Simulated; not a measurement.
`[CH3][Al]([SiH3])[Cl]` + `N=C(O)CO` → `OC/C(O)=N\[SiH3]` + `[CH3][AlH][Cl]`  (cleavage of the Si–Al bond)

Computed with an electronic-structure code on PBE0-D4/def2-TZVP structures; ΔE is electronic, products minus reactants. CCSD(T)/CBS adds triple-zeta CCSD(T) − MP2 to the extrapolated MP2 energy (def2 sets, frozen cores). Functionals use def2-TZVPP. Each species was taken in one conformer, which may not be the lowest.

`[CH3][Al]([SiH3])[Cl]`:

```xyz
10

C     0.073   -1.932    0.240
Al    0.260   -0.237   -0.690
Si   -0.254    1.954    0.276
Cl    0.955   -0.259   -2.683
H    -0.962   -2.079    0.567
H     0.690   -1.945    1.144
H     0.359   -2.782   -0.383
H    -0.012    3.076   -0.671
H     0.572    2.192    1.496
H    -1.682    2.011    0.705
```

`N=C(O)CO`:

Z-matrix (Å, degrees):
```
C
O 1 1.402
C 1 1.506 2 113.4
H 1 1.091 2 107.5 3 120.8
H 1 1.101 2 111.5 3 -121.4
H 2 0.962 1 107.7 3 46.7
O 3 1.346 1 110.7 2 -41.6
N 3 1.260 1 129.1 2 140.8
H 7 0.967 3 106.7 1 -179.6
H 8 1.015 3 111.5 1 -3.8
```

`OC/C(O)=N\[SiH3]`:

Z-matrix (Å, degrees):
```
C
C 1 1.510
O 1 1.397 2 113.3
H 1 1.093 2 107.9 3 -118.9
H 1 1.097 2 108.3 3 126.1
N 2 1.253 1 129.0 3 1.4
O 2 1.345 1 109.4 3 -178.7
H 3 0.961 1 109.3 2 74.8
Si 6 1.726 2 132.1 1 2.3
H 7 0.967 2 106.2 1 -179.0
H 9 1.494 6 112.9 2 -60.1
H 9 1.485 6 106.6 2 -176.6
H 9 1.485 6 112.8 2 64.9
```

`[CH3][AlH][Cl]`:

```xyz
7

C     0.625   -0.683   -0.159
Al   -0.711    0.709    0.036
Cl   -0.866    1.741    1.864
H     0.150   -1.636   -0.414
H     1.215   -0.827    0.747
H     1.309   -0.448   -0.980
H    -1.723    1.144   -1.094
```

```
        level  ΔE (kJ/mol)
      ωB97X-V        -41.3
HF/def2-TZVPP        -52.0
```

Question: What does CCSD(T)/CBS give? (Best estimate.)

Answer: The calculation gave: -40.1 kJ/mol. The listed levels differ from it by -1.2, -11.9 kJ/mol.

Largest T1 diagnostic among the species: 0.013.

From PBE to PBE0 (25 % exact exchange), in def2-TZVPP and without D4, ΔE moves by −4.9 kJ/mol. The D4 term adds −5.4 kJ/mol with B3LYP and −2.7 kJ/mol with PBE0; it sums over pairs of atoms, weighted by their polarisabilities, and B3LYP, whose exchange is more repulsive, gets the larger term.

B3LYP here is the variant with VWN-RPA as its local correlation; programs differ in this.

CCSD(T)/CBS has its own doubt, a few kJ/mol and more with outer-core shells, so smaller differences from it don't rank the levels.

Wall times of runs on species here (7 to 13 atoms): PBE0-D4/def2-TZVPP single point (4 runs), 1.9 to 7 s each on 2 to 4 threads, plus one NVIDIA H100 GPU for one of the runs; wB97X-V/def2-TZVPP single point (4 runs), 4.5 to 10 s each on 2 to 4 threads, plus one NVIDIA H100 GPU for one of the runs; PBE0-D4/def2-TZVP relaxation (4 runs), 8 to 31 s each on 2 to 4 threads, plus one NVIDIA H100 GPU for one of the runs; CCSD(T)/def2-TZVPP single point (4 runs), 10 s to 1.7 min each on 2 to 4 threads, plus one NVIDIA H100 GPU for one of the runs; PBE0-D4/def2-TZVP vibrational analysis (2 runs), 58 to 76 s each on 2 threads. They ran on AMD EPYC 7R13 or Arm Neoverse V1 (where recorded). Some hosts and some GPUs were shared, so the times are rough. The program was a development build.
